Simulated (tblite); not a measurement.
Record of a relaxation.

C2H10OPSi2 (doublet state).
SMILES with atom numbers: `[CH2:1][CH2:2][O:3][SiH2:4][SiH2:5][PH2:6]` (hydrogens: H7, H8 on C1; H9, H10 on C2; H11, H12 on Si4; H13, H14 on Si5; H15, H16 on P6)

Computed with GFN2-xTB (tblite), gas phase: L-BFGS steps from a force-field or distance-geometry start until the largest atomic force falls under 0.01 eV/Å. 9 of its 212 geometries are shown.

Step 0: E = -525.6009 eV, largest atomic force 3.722 eV/Å
```
atom  x, y, z in Å  |  force x, y, z in eV/Å
C1      2.968    0.461    0.564    0.478  -1.071  -2.247
C2      1.558   -0.013    0.651   -0.208   3.064   2.103
O3      1.179   -1.082   -0.070   -1.299  -2.314  -0.781
Si4    -0.401   -1.618    0.021    0.723  -0.540  -0.694
Si5    -1.841    0.007    0.607   -0.920   0.113   0.612
P6     -1.863    1.471   -1.023    0.978   0.736  -1.162
H7      3.208    0.925   -0.424   -0.224   0.077   1.097
H8      3.752   -0.260    0.794   -0.240   0.247   0.511
H9      1.302   -0.113    1.751    0.259  -0.275  -0.620
H10     0.925    0.853    0.320    0.178  -0.077   0.129
H11    -0.833   -2.068   -1.310    0.531  -0.060   0.034
H12    -0.667   -2.723    0.953    0.462  -0.037   0.017
H13    -3.180   -0.618    0.756    0.168   0.262   0.103
H14    -1.436    0.573    1.891   -0.218   0.292   0.151
H15    -1.582    2.791   -0.466   -1.136  -1.039  -0.396
H16    -3.096    1.424   -1.758    0.470   0.624   1.143
```

Step 26: E = -526.8809 eV, largest atomic force 0.118 eV/Å
```
atom  x, y, z in Å  |  force x, y, z in eV/Å
C1      2.965    0.303    0.386   -0.002  -0.065  -0.098
C2      1.546    0.061    0.685    0.041   0.037   0.002
O3      1.084   -1.108    0.017    0.022  -0.071   0.020
Si4    -0.423   -1.710    0.001   -0.047   0.005   0.011
Si5    -1.900    0.008    0.531    0.032  -0.018  -0.037
P6     -1.716    1.531   -1.128   -0.020   0.033   0.016
H7      3.235    0.940   -0.435    0.026   0.003   0.021
H8      3.723   -0.328    0.812   -0.061   0.006   0.009
H9      1.396   -0.081    1.764    0.004   0.003  -0.001
H10     0.931    0.903    0.342   -0.008   0.047   0.046
H11    -0.507   -2.237   -1.358    0.025  -0.006   0.012
H12    -0.512   -2.812    0.970    0.014   0.052   0.018
H13    -3.317   -0.350    0.688    0.019  -0.029   0.011
H14    -1.564    0.742    1.771   -0.036  -0.051  -0.031
H15    -1.899    2.627   -0.312   -0.006   0.071   0.026
H16    -3.049    1.518   -1.479   -0.001  -0.019  -0.026
```

Step 53: E = -526.9167 eV, largest atomic force 0.124 eV/Å
```
atom  x, y, z in Å  |  force x, y, z in eV/Å
C1      3.036    0.230    0.310    0.025   0.012  -0.041
C2      1.624    0.051    0.674    0.094   0.075   0.032
O3      1.111   -1.118    0.058   -0.010   0.026   0.019
Si4    -0.410   -1.676    0.059   -0.034   0.004  -0.003
Si5    -1.933    0.038    0.435    0.051  -0.054   0.035
P6     -1.750    1.770   -1.004    0.021  -0.063   0.022
H7      3.314    0.939   -0.445    0.036  -0.006   0.017
H8      3.764   -0.486    0.642   -0.042   0.005  -0.021
H9      1.523   -0.062    1.764   -0.034  -0.022   0.002
H10     1.024    0.913    0.352   -0.017  -0.022   0.025
H11    -0.391   -2.381   -1.212   -0.051  -0.018  -0.086
H12    -0.580   -2.659    1.138    0.022   0.010   0.062
H13    -3.313   -0.465    0.446   -0.059   0.026  -0.025
H14    -1.775    0.659    1.768    0.014  -0.006  -0.018
H15    -2.278    2.698   -0.129   -0.032   0.030   0.006
H16    -2.975    1.559   -1.600    0.015   0.003  -0.026
```

Step 79: E = -526.9827 eV, largest atomic force 0.173 eV/Å
```
atom  x, y, z in Å  |  force x, y, z in eV/Å
C1      3.122    0.141    0.168    0.040  -0.019   0.007
C2      1.726    0.066    0.614    0.003  -0.014   0.002
O3      1.042   -0.961   -0.078   -0.095   0.064   0.054
Si4    -0.430   -1.580    0.201   -0.046  -0.007  -0.044
Si5    -2.099    0.023    0.488   -0.055  -0.124   0.096
P6     -1.736    1.950   -0.612    0.066   0.132   0.090
H7      3.541    1.044   -0.223   -0.003   0.060  -0.006
H8      3.706   -0.757    0.144   -0.014  -0.031  -0.042
H9      1.692   -0.174    1.691   -0.036  -0.004   0.051
H10     1.201    1.020    0.470   -0.017  -0.036  -0.055
H11    -0.542   -2.404   -0.999    0.032   0.003   0.031
H12    -0.386   -2.433    1.405   -0.024   0.075  -0.066
H13    -3.454   -0.479    0.178    0.097  -0.008  -0.032
H14    -2.225    0.468    1.890    0.035   0.042  -0.011
H15    -2.931    2.552   -0.254    0.047  -0.079  -0.043
H16    -2.234    1.532   -1.827   -0.030  -0.053  -0.033
```

Step 106: E = -527.0390 eV, largest atomic force 0.118 eV/Å
```
atom  x, y, z in Å  |  force x, y, z in eV/Å
C1      3.039    0.154    0.092   -0.019   0.059  -0.014
C2      1.641    0.113    0.538   -0.007  -0.007   0.017
O3      0.925   -0.892   -0.116    0.013   0.000  -0.015
Si4    -0.509   -1.561    0.232    0.018  -0.015  -0.005
Si5    -2.139    0.033    0.688    0.043  -0.023  -0.053
P6     -1.641    1.956   -0.374    0.015  -0.057   0.065
H7      3.633    1.025    0.276   -0.003   0.028   0.053
H8      3.452   -0.650   -0.481   -0.081  -0.037   0.001
H9      1.580   -0.045    1.635    0.039  -0.008  -0.032
H10     1.142    1.088    0.362    0.005  -0.026  -0.038
H11    -0.682   -2.312   -1.009    0.017   0.001   0.039
H12    -0.355   -2.477    1.373   -0.026   0.012   0.006
H13    -3.461   -0.428    0.243   -0.054  -0.008   0.036
H14    -2.293    0.426    2.096   -0.012   0.024   0.010
H15    -2.936    2.284   -0.733    0.059  -0.043  -0.003
H16    -1.403    1.296   -1.565   -0.008   0.098  -0.066
```

Step 132: E = -527.0653 eV, largest atomic force 0.101 eV/Å
```
atom  x, y, z in Å  |  force x, y, z in eV/Å
C1      2.961    0.222    0.059   -0.008  -0.008  -0.013
C2      1.569    0.116    0.500   -0.023  -0.007   0.008
O3      0.932   -0.988   -0.064   -0.017  -0.025  -0.096
Si4    -0.518   -1.639    0.255   -0.006   0.017   0.007
Si5    -2.103    0.009    0.678    0.009  -0.049   0.014
P6     -1.523    1.945   -0.312    0.024  -0.004   0.031
H7      3.610    0.934    0.527    0.000  -0.011  -0.031
H8      3.312   -0.392   -0.746   -0.014   0.042   0.035
H9      1.513    0.067    1.601    0.020   0.002   0.061
H10     0.993    1.034    0.226    0.003  -0.011  -0.007
H11    -0.697   -2.425   -0.963    0.038   0.032   0.036
H12    -0.395   -2.527    1.419   -0.020  -0.003   0.026
H13    -3.456   -0.404    0.274   -0.005   0.018  -0.034
H14    -2.245    0.411    2.089    0.022   0.001  -0.014
H15    -2.787    2.266   -0.762   -0.009   0.023  -0.006
H16    -1.176    1.379   -1.525   -0.014  -0.018  -0.017
```

Step 158: E = -527.0770 eV, largest atomic force 0.052 eV/Å
```
atom  x, y, z in Å  |  force x, y, z in eV/Å
C1      2.940    0.249    0.010   -0.014  -0.040  -0.012
C2      1.576    0.082    0.510   -0.031   0.026   0.033
O3      0.933   -1.018   -0.059    0.020   0.017  -0.004
Si4    -0.510   -1.661    0.307    0.022  -0.026   0.003
Si5    -2.125   -0.017    0.619    0.033   0.022   0.025
P6     -1.436    1.922   -0.288   -0.019  -0.001  -0.032
H7      3.591    0.956    0.484    0.000  -0.009  -0.028
H8      3.264   -0.296   -0.853   -0.004   0.018   0.011
H9      1.574    0.000    1.611    0.016  -0.022   0.029
H10     0.966    0.993    0.292   -0.018   0.013  -0.022
H11    -0.636   -2.527   -0.861   -0.015   0.015   0.041
H12    -0.395   -2.461    1.539   -0.011   0.020  -0.032
H13    -3.449   -0.385    0.095   -0.017  -0.018  -0.022
H14    -2.365    0.384    2.016    0.004  -0.033   0.001
H15    -2.692    2.396   -0.613    0.031  -0.011  -0.007
H16    -1.244    1.395   -1.554    0.002   0.029   0.018
```

Step 185: E = -527.0898 eV, largest atomic force 0.035 eV/Å
```
atom  x, y, z in Å  |  force x, y, z in eV/Å
C1      2.814    0.314   -0.237   -0.005  -0.020  -0.011
C2      1.624    0.045    0.568    0.001  -0.021   0.014
O3      0.944   -1.085    0.113    0.002  -0.010  -0.017
Si4    -0.506   -1.682    0.520    0.008  -0.006  -0.006
Si5    -2.180   -0.075    0.463    0.019   0.002  -0.016
P6     -1.338    1.945   -0.053   -0.017   0.017   0.003
H7      3.582    0.963    0.129   -0.014   0.017   0.007
H8      2.888   -0.108   -1.218    0.017  -0.001  -0.016
H9      1.886   -0.077    1.631    0.004   0.001   0.015
H10     0.923    0.917    0.535   -0.005   0.024  -0.001
H11    -0.584   -2.720   -0.500    0.005  -0.004   0.004
H12    -0.444   -2.287    1.859   -0.001   0.005   0.003
H13    -3.260   -0.407   -0.479   -0.030  -0.014  -0.011
H14    -2.851    0.174    1.746   -0.009   0.003   0.030
H15    -2.531    2.494   -0.481    0.011   0.006  -0.005
H16    -0.975    1.596   -1.341    0.014   0.000   0.006
```

Step 211: E = -527.0922 eV, largest atomic force 0.009 eV/Å
```
atom  x, y, z in Å  |  force x, y, z in eV/Å
C1      2.811    0.319   -0.239   -0.004  -0.008   0.001
C2      1.618    0.036    0.559   -0.001  -0.004  -0.001
O3      0.929   -1.076    0.077   -0.002   0.000   0.000
Si4    -0.513   -1.677    0.508    0.001   0.001   0.002
Si5    -2.192   -0.072    0.471   -0.002   0.000  -0.005
P6     -1.345    1.949   -0.041    0.002   0.000  -0.001
H7      3.538    1.019    0.118   -0.003   0.008  -0.001
H8      2.922   -0.130   -1.204   -0.001   0.000  -0.001
H9      1.882   -0.117    1.620    0.000   0.006   0.002
H10     0.928    0.917    0.555    0.002  -0.006   0.002
H11    -0.593   -2.727   -0.499    0.000   0.002  -0.002
H12    -0.431   -2.267    1.854    0.001  -0.003   0.000
H13    -3.292   -0.404   -0.449    0.006   0.000   0.003
H14    -2.839    0.172    1.770    0.003   0.003  -0.001
H15    -2.516    2.485   -0.541   -0.001  -0.001   0.002
H16    -0.912    1.581   -1.303    0.000   0.001   0.000
```

Task: Summarise the path.

Result: The energy falls by 1.4913 eV from step 0 to step 211; nine tenths of that is first reached at step 66. It rises by more than 0.2 meV at steps 67, 99 and 183. The largest force goes from 3.722 to 0.009 eV/Å. Among the bonds P6–H15 changes most, from 1.461 to 1.381 Å; the atoms move by 1.116 Å rms after alignment.

Task: Follow the three bonds and two angles with the largest change from start to end.

Result: 
```json
{"step": "0", "E above end (eV)": "1.4913", "largest force (eV/Å)": "3.722", "P6–H15 (Å)": "1.461", "Si4–Si5 (Å)": "2.249", "Si5–P6 (Å)": "2.191", "H15–P6–H16 (°)": "112.9", "Si5–P6–H16 (°)": "111.6"}
{"step": "9", "E above end (eV)": "0.3121", "largest force (eV/Å)": "0.421", "P6–H15 (Å)": "1.372", "Si4–Si5 (Å)": "2.294", "Si5–P6 (Å)": "2.253", "H15–P6–H16 (°)": "90.9", "Si5–P6–H16 (°)": "99.7"}
{"step": "18", "E above end (eV)": "0.2262", "largest force (eV/Å)": "0.154", "P6–H15 (Å)": "1.379", "Si4–Si5 (Å)": "2.329", "Si5–P6 (Å)": "2.259", "H15–P6–H16 (°)": "93.1", "Si5–P6–H16 (°)": "95.4"}
{"step": "28", "E above end (eV)": "0.2074", "largest force (eV/Å)": "0.138", "P6–H15 (Å)": "1.377", "Si4–Si5 (Å)": "2.328", "Si5–P6 (Å)": "2.259", "H15–P6–H16 (°)": "91.6", "Si5–P6–H16 (°)": "95.7"}
{"step": "37", "E above end (eV)": "0.1918", "largest force (eV/Å)": "0.066", "P6–H15 (Å)": "1.382", "Si4–Si5 (Å)": "2.319", "Si5–P6 (Å)": "2.259", "H15–P6–H16 (°)": "92.1", "Si5–P6–H16 (°)": "95.1"}
{"step": "46", "E above end (eV)": "0.1830", "largest force (eV/Å)": "0.084", "P6–H15 (Å)": "1.385", "Si4–Si5 (Å)": "2.325", "Si5–P6 (Å)": "2.262", "H15–P6–H16 (°)": "91.9", "Si5–P6–H16 (°)": "96.4"}
{"step": "55", "E above end (eV)": "0.1723", "largest force (eV/Å)": "0.103", "P6–H15 (Å)": "1.386", "Si4–Si5 (Å)": "2.316", "Si5–P6 (Å)": "2.259", "H15–P6–H16 (°)": "92.4", "Si5–P6–H16 (°)": "95.1"}
{"step": "64", "E above end (eV)": "0.1568", "largest force (eV/Å)": "0.140", "P6–H15 (Å)": "1.388", "Si4–Si5 (Å)": "2.320", "Si5–P6 (Å)": "2.261", "H15–P6–H16 (°)": "92.4", "Si5–P6–H16 (°)": "94.8"}
{"step": "73", "E above end (eV)": "0.1246", "largest force (eV/Å)": "0.130", "P6–H15 (Å)": "1.381", "Si4–Si5 (Å)": "2.324", "Si5–P6 (Å)": "2.261", "H15–P6–H16 (°)": "91.1", "Si5–P6–H16 (°)": "96.8"}
{"step": "83", "E above end (eV)": "0.0956", "largest force (eV/Å)": "0.128", "P6–H15 (Å)": "1.382", "Si4–Si5 (Å)": "2.324", "Si5–P6 (Å)": "2.260", "H15–P6–H16 (°)": "92.0", "Si5–P6–H16 (°)": "96.6"}
{"step": "92", "E above end (eV)": "0.0799", "largest force (eV/Å)": "0.084", "P6–H15 (Å)": "1.381", "Si4–Si5 (Å)": "2.320", "Si5–P6 (Å)": "2.249", "H15–P6–H16 (°)": "93.2", "Si5–P6–H16 (°)": "95.5"}
{"step": "101", "E above end (eV)": "0.0647", "largest force (eV/Å)": "0.075", "P6–H15 (Å)": "1.380", "Si4–Si5 (Å)": "2.325", "Si5–P6 (Å)": "2.250", "H15–P6–H16 (°)": "92.0", "Si5–P6–H16 (°)": "93.5"}
{"step": "110", "E above end (eV)": "0.0434", "largest force (eV/Å)": "0.124", "P6–H15 (Å)": "1.383", "Si4–Si5 (Å)": "2.322", "Si5–P6 (Å)": "2.248", "H15–P6–H16 (°)": "91.6", "Si5–P6–H16 (°)": "94.0"}
{"step": "119", "E above end (eV)": "0.0348", "largest force (eV/Å)": "0.070", "P6–H15 (Å)": "1.380", "Si4–Si5 (Å)": "2.320", "Si5–P6 (Å)": "2.250", "H15–P6–H16 (°)": "91.8", "Si5–P6–H16 (°)": "95.3"}
{"step": "128", "E above end (eV)": "0.0295", "largest force (eV/Å)": "0.059", "P6–H15 (Å)": "1.378", "Si4–Si5 (Å)": "2.321", "Si5–P6 (Å)": "2.252", "H15–P6–H16 (°)": "92.2", "Si5–P6–H16 (°)": "96.0"}
{"step": "138", "E above end (eV)": "0.0218", "largest force (eV/Å)": "0.063", "P6–H15 (Å)": "1.381", "Si4–Si5 (Å)": "2.321", "Si5–P6 (Å)": "2.250", "H15–P6–H16 (°)": "92.4", "Si5–P6–H16 (°)": "95.4"}
{"step": "147", "E above end (eV)": "0.0182", "largest force (eV/Å)": "0.044", "P6–H15 (Å)": "1.381", "Si4–Si5 (Å)": "2.321", "Si5–P6 (Å)": "2.250", "H15–P6–H16 (°)": "92.2", "Si5–P6–H16 (°)": "95.1"}
{"step": "156", "E above end (eV)": "0.0163", "largest force (eV/Å)": "0.062", "P6–H15 (Å)": "1.382", "Si4–Si5 (Å)": "2.324", "Si5–P6 (Å)": "2.250", "H15–P6–H16 (°)": "92.2", "Si5–P6–H16 (°)": "94.8"}
{"step": "165", "E above end (eV)": "0.0120", "largest force (eV/Å)": "0.036", "P6–H15 (Å)": "1.381", "Si4–Si5 (Å)": "2.321", "Si5–P6 (Å)": "2.250", "H15–P6–H16 (°)": "92.4", "Si5–P6–H16 (°)": "94.9"}
{"step": "174", "E above end (eV)": "0.0075", "largest force (eV/Å)": "0.052", "P6–H15 (Å)": "1.381", "Si4–Si5 (Å)": "2.323", "Si5–P6 (Å)": "2.252", "H15–P6–H16 (°)": "92.2", "Si5–P6–H16 (°)": "94.8"}
{"step": "183", "E above end (eV)": "0.0120", "largest force (eV/Å)": "0.264", "P6–H15 (Å)": "1.386", "Si4–Si5 (Å)": "2.323", "Si5–P6 (Å)": "2.258", "H15–P6–H16 (°)": "92.0", "Si5–P6–H16 (°)": "95.0"}
{"step": "193", "E above end (eV)": "0.0008", "largest force (eV/Å)": "0.029", "P6–H15 (Å)": "1.382", "Si4–Si5 (Å)": "2.321", "Si5–P6 (Å)": "2.250", "H15–P6–H16 (°)": "92.1", "Si5–P6–H16 (°)": "95.1"}
{"step": "202", "E above end (eV)": "0.0003", "largest force (eV/Å)": "0.016", "P6–H15 (Å)": "1.382", "Si4–Si5 (Å)": "2.323", "Si5–P6 (Å)": "2.250", "H15–P6–H16 (°)": "92.2", "Si5–P6–H16 (°)": "95.1"}
{"step": "211", "E above end (eV)": "0.0000", "largest force (eV/Å)": "0.009", "P6–H15 (Å)": "1.381", "Si4–Si5 (Å)": "2.323", "Si5–P6 (Å)": "2.250", "H15–P6–H16 (°)": "92.2", "Si5–P6–H16 (°)": "95.0"}
```

The cost below is that of the whole relaxation. The run took 1.4 s on an Arm Neoverse V2 with one thread, no GPU, shared host with 192 logical CPUs at a one-minute load of 63.
